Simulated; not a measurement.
Results of a calculation; reference values are marked as such.
All-electron atom: Th14+ in [Xe] 4f14 5d8.

Level of theory: non-relativistic Kohn-Sham, LB94 model potential, spin-polarised, spherical densities, point nucleus; open shells are filled with parallel spins first (spin-orbit coupling, left out, can overturn this in heavy ions); relativity is left out, which matters for an element this heavy (a radial shooting solver on a logarithmic mesh with Libxc functionals).

Energy parts (eV):
part                   energy
kinetic             662469.95
electron-nucleus  -1553079.46
Hartree             240341.98
(The LB94 potential has no energy functional, so no total or exchange-correlation energy is given.)

Orbitals (lengths in bohr, moments of r in powers of bohr; r(90%) holds 90 % of the orbital's charge):
| orbital | occ. | eigenvalue (eV) | <r^4> | r(90%) |
|---|---|---|---|---|
| 1s down | 1 | -96430.19 | 3.569e-07 | 0.0298 |
| 1s up | 1 | -96430.16 | 3.569e-07 | 0.0298 |
| 2s up | 1 | -16855.92 | 0.00005602 | 0.108 |
| 2s down | 1 | -16855.70 | 0.00005602 | 0.108 |
| 2p up | 3 | -16310.44 | 0.00003473 | 0.0956 |
| 2p down | 3 | -16310.33 | 0.00003473 | 0.0956 |
| 3s up | 1 | -4398.266 | 0.001811 | 0.255 |
| 3s down | 1 | -4398.188 | 0.001811 | 0.255 |
| 3p up | 3 | -4130.821 | 0.001573 | 0.247 |
| 3p down | 3 | -4130.690 | 0.001573 | 0.247 |
| 3d up | 5 | -3629.499 | 0.001009 | 0.222 |
| 3d down | 5 | -3629.217 | 0.001009 | 0.222 |
| 4s up | 1 | -1271.956 | 0.03578 | 0.535 |
| 4s down | 1 | -1271.744 | 0.03582 | 0.535 |
| 4p up | 3 | -1149.249 | 0.03695 | 0.540 |
| 4p down | 3 | -1149.035 | 0.03699 | 0.541 |
| 4d up | 5 | -920.5569 | 0.03884 | 0.549 |
| 4d down | 5 | -920.3484 | 0.03888 | 0.550 |
| 4f up | 7 | -605.0735 | 0.04083 | 0.558 |
| 4f down | 7 | -604.9219 | 0.04085 | 0.558 |
| 5s up | 1 | -450.0165 | 0.6052 | 1.08 |
| 5s down | 1 | -449.3051 | 0.6020 | 1.08 |
| 5p up | 3 | -402.5304 | 0.7194 | 1.13 |
| 5p down | 3 | -401.7183 | 0.7157 | 1.13 |
| 5d up | 5 | -319.0999 | 1.069 | 1.26 |
| 5d down | 3 | -318.1208 | 1.065 | 1.25 |

The highest occupied level is 5d down at -318.12 eV. The density falls to 0.001 e/bohr^3 at r = 2.05 bohr. The spin density at the nucleus is -1.588 e/bohr^3 (1s 0.081, 2s -0.786, 3s 0.391, 4s 1.482, 5s -2.756). The electron density at the nucleus is 5.258e+05 e/bohr^3. For comparison, the ionisation energy in NIST's Atomic Spectra Database is 310 eV (theoretical). In exact Kohn-Sham theory the highest level is minus the ionisation energy, but local and semilocal functionals leave it too shallow, through self-interaction and a potential that decays too fast; potentials with the right tail come closer. Spin moment in Bohr magnetons: 2. Summed over all electrons, <r^2> = 18.06 bohr^2, which gives a Langevin (diamagnetic) susceptibility term of -14.3 x 10^-6 cm^3/mol.

Time and hardware: the run behind this took 0.22 s (wall time) on one thread (processor not recorded).
